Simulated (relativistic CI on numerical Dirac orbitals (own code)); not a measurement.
**Fm⁴⁺: 6s photoemission**

Computed with this model: Dirac-Coulomb-Breit CI, orbitals from a KLI potential per configuration, model QED (radiative potential, 1s self-energy scaled to tabulated hydrogen-like ionisation energies), valence Slater integrals scaled by 0.9, multiplet model of photoemission in the sudden approximation; configurations [Rn] 5f10 → [Xe] 4f14 5d10 5f10 6s 6p6; 300 K; Lorentzian 2 eV and Gaussian 0.6 eV FWHM. Energies are those of the free ion, without screening or charge transfer. The energies are binding energies and can lie tens of eV above those of solids. Without intra-shell correlation the exchange splitting of an s hole comes out too large, often by half or more. S is read from ⟨S²⟩ = S(S + 1).

free ion: ground-state S = 1.79, centroid 115.19 eV. Peaks (eV, height): 113.8 (100), 117.4 (51).

Strongest unbroadened transitions for free ion:

```
Energy (eV)  Relative strength
     113.69              100.0
     114.85               29.3
     117.28               37.5
     117.34                1.1
     118.55               22.3
     119.19                0.1
     119.25                0.5
     120.29                0.1
     121.23                0.2
     121.37                0.0
```
